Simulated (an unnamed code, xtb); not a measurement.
System: CaCl$_{2}$ (charge 0, singlet). SMILES: [Cl][Ca][Cl]

Atoms: Ca1, Cl2, Cl3. Bonds: Ca1-Cl2, Ca1-Cl3.

Optimised bond lengths (Å) and angles (degrees) at several levels: GFN-FF with xtb; GFN1-xTB with xtb; GFN2-xTB with xtb; HF/def2-TZVP with the unnamed code; r2SCAN/def2-TZVP with the unnamed code; PBE0/def2-TZVP with the unnamed code; wB97X-V/def2-TZVP with the unnamed code.

The GFN2-xTB run started from a slightly bent geometry without symmetry and ended at a bent minimum (all frequencies real). All other runs started from the exactly linear (D∞h) B3LYP-D3(BJ)/def2-TZVP geometry, where symmetry leaves no bending force, so their 180.0° is held by symmetry and does not by itself show that the linear form is a minimum at those levels.

```
coordinate   GFN-FF  GFN1-xTB  GFN2-xTB  HF/def2-TZVP  r2SCAN/def2-TZVP  PBE0/def2-TZVP  wB97X-V/def2-TZVP
-----------  ------  --------  --------  ------------  ----------------  --------------  -----------------
Ca1-Cl2       2.395     2.342     2.361         2.507             2.461           2.456              2.464
Cl2-Ca1-Cl3   180.0     180.0     114.8         180.0             180.0           180.0              180.0
```
